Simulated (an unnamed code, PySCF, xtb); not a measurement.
Energy difference R1 → P1, each structure at its B3LYP-D3(BJ)/def2-TZVP stationary point, reached from a drawn start; harmonic modes at that level show minima.
R1, BGeH7O2 (SMILES B[O][GeH3].O) (charge 0, multiplicity 1):
```xyz
11

O      0.1830    -0.9885     0.4423
Ge    -1.5651    -0.7164     0.7804
H     -1.9986    -1.8704     1.6967
H     -2.2884    -0.7829    -0.5720
H     -1.7323     0.6524     1.4582
B      1.1502    -0.0499     0.5357
H      0.9511     1.0037     1.0769
H      2.2577    -0.3595     0.1940
O      0.6836     1.0410    -1.6673
H      1.0191     0.3261    -2.2201
H      1.3397     1.7446    -1.7251
```
P1, BGeH7O2 (SMILES BO.[OH][GeH3]) (charge 0, multiplicity 1):
```
atom    x (Å)    y (Å)    z (Å)
----  -------  -------  -------
B     -1.9322  -1.0092   1.4106
H     -2.6133  -1.8671   1.8889
H     -2.4177  -0.0189   0.9304
O     -0.6015  -1.1806   1.4215
H     -0.1080  -0.4412   1.0123
Ge     1.5534   0.5557  -1.4350
H      2.5148   1.7245  -1.7070
H      0.5251   0.4154  -2.5698
H      2.2871  -0.7532  -1.1424
O      0.6730   0.8938   0.1115
H      0.1195   1.6807   0.0790
```

```json
[
 {"level": "GFN2-xTB", "reaction energy (kJ/mol)": "-29.1", "minus MP2/CBS(aug-cc-pVTZ, aug-cc-pVQZ) + ΔCCSD(T)/aug-cc-pVTZ": "-17.6"},
 {"level": "HF/aug-cc-pVTZ", "reaction energy (kJ/mol)": "-12.4", "minus MP2/CBS(aug-cc-pVTZ, aug-cc-pVQZ) + ΔCCSD(T)/aug-cc-pVTZ": "-0.9"},
 {"level": "HF/aug-cc-pVQZ", "reaction energy (kJ/mol)": "-12.4", "minus MP2/CBS(aug-cc-pVTZ, aug-cc-pVQZ) + ΔCCSD(T)/aug-cc-pVTZ": "-0.8"},
 {"level": "PBE/def2-TZVPPD", "reaction energy (kJ/mol)": "-16.2", "minus MP2/CBS(aug-cc-pVTZ, aug-cc-pVQZ) + ΔCCSD(T)/aug-cc-pVTZ": "-4.7"},
 {"level": "BLYP/def2-TZVPPD", "reaction energy (kJ/mol)": "-19.5", "minus MP2/CBS(aug-cc-pVTZ, aug-cc-pVQZ) + ΔCCSD(T)/aug-cc-pVTZ": "-7.9"},
 {"level": "revPBE-D3(BJ)/def2-TZVPPD", "reaction energy (kJ/mol)": "-13.3", "minus MP2/CBS(aug-cc-pVTZ, aug-cc-pVQZ) + ΔCCSD(T)/aug-cc-pVTZ": "-1.8"},
 {"level": "r2SCAN/def2-TZVPPD", "reaction energy (kJ/mol)": "-11.2", "minus MP2/CBS(aug-cc-pVTZ, aug-cc-pVQZ) + ΔCCSD(T)/aug-cc-pVTZ": "0.3"},
 {"level": "r2SCAN-D3(BJ)/def2-TZVPPD", "reaction energy (kJ/mol)": "-10.7", "minus MP2/CBS(aug-cc-pVTZ, aug-cc-pVQZ) + ΔCCSD(T)/aug-cc-pVTZ": "0.8"},
 {"level": "B3LYP/def2-TZVPPD", "reaction energy (kJ/mol)": "-18.0", "minus MP2/CBS(aug-cc-pVTZ, aug-cc-pVQZ) + ΔCCSD(T)/aug-cc-pVTZ": "-6.4"},
 {"level": "B3LYP-D3(BJ)/def2-TZVPPD", "reaction energy (kJ/mol)": "-14.1", "minus MP2/CBS(aug-cc-pVTZ, aug-cc-pVQZ) + ΔCCSD(T)/aug-cc-pVTZ": "-2.6"},
 {"level": "BHLYP/def2-TZVPPD", "reaction energy (kJ/mol)": "-15.7", "minus MP2/CBS(aug-cc-pVTZ, aug-cc-pVQZ) + ΔCCSD(T)/aug-cc-pVTZ": "-4.1"},
 {"level": "CAM-B3LYP/def2-TZVPPD", "reaction energy (kJ/mol)": "-17.6", "minus MP2/CBS(aug-cc-pVTZ, aug-cc-pVQZ) + ΔCCSD(T)/aug-cc-pVTZ": "-6.0"},
 {"level": "wB97M-V/def2-TZVPPD", "reaction energy (kJ/mol)": "-10.6", "minus MP2/CBS(aug-cc-pVTZ, aug-cc-pVQZ) + ΔCCSD(T)/aug-cc-pVTZ": "0.9"},
 {"level": "B2PLYP/def2-TZVPPD", "reaction energy (kJ/mol)": "-15.2", "minus MP2/CBS(aug-cc-pVTZ, aug-cc-pVQZ) + ΔCCSD(T)/aug-cc-pVTZ": "-3.7"},
 {"level": "MP2/aug-cc-pVTZ", "reaction energy (kJ/mol)": "-11.2", "minus MP2/CBS(aug-cc-pVTZ, aug-cc-pVQZ) + ΔCCSD(T)/aug-cc-pVTZ": "0.3"},
 {"level": "MP2/CBS(aug-cc-pVTZ, aug-cc-pVQZ)", "reaction energy (kJ/mol)": "-11.7", "minus MP2/CBS(aug-cc-pVTZ, aug-cc-pVQZ) + ΔCCSD(T)/aug-cc-pVTZ": "-0.1"},
 {"level": "SCS-MP2/aug-cc-pVDZ", "reaction energy (kJ/mol)": "-11.3", "minus MP2/CBS(aug-cc-pVTZ, aug-cc-pVQZ) + ΔCCSD(T)/aug-cc-pVTZ": "0.2"},
 {"level": "SCS-MP2/aug-cc-pVTZ", "reaction energy (kJ/mol)": "-11.7", "minus MP2/CBS(aug-cc-pVTZ, aug-cc-pVQZ) + ΔCCSD(T)/aug-cc-pVTZ": "-0.1"},
 {"level": "CCSD(T)/aug-cc-pVDZ", "reaction energy (kJ/mol)": "-10.9", "minus MP2/CBS(aug-cc-pVTZ, aug-cc-pVQZ) + ΔCCSD(T)/aug-cc-pVTZ": "0.6"},
 {"level": "MP2/CBS(aug-cc-pVTZ, aug-cc-pVQZ) + ΔCCSD(T)/aug-cc-pVTZ", "reaction energy (kJ/mol)": "-11.5", "minus MP2/CBS(aug-cc-pVTZ, aug-cc-pVQZ) + ΔCCSD(T)/aug-cc-pVTZ": "0.0"}
]
```

 The comparison column counts from a level with limits of its own.

P less R. No zero-point or thermal terms; no spin–orbit coupling. One arrangement of each flexible species, with no search for the lowest. No counterpoise correction.

Correlated levels freeze the cores. In cc and def2 sets filled d and f shells under p-block atoms count as core. CBS(a, b) extrapolates the correlation energy as X⁻³ and adds the Hartree–Fock energy of set b.

Programs: unnamed code; PySCF for the D3/D4 terms; xtb for the GFN methods. Each number belongs to the level named beside it.
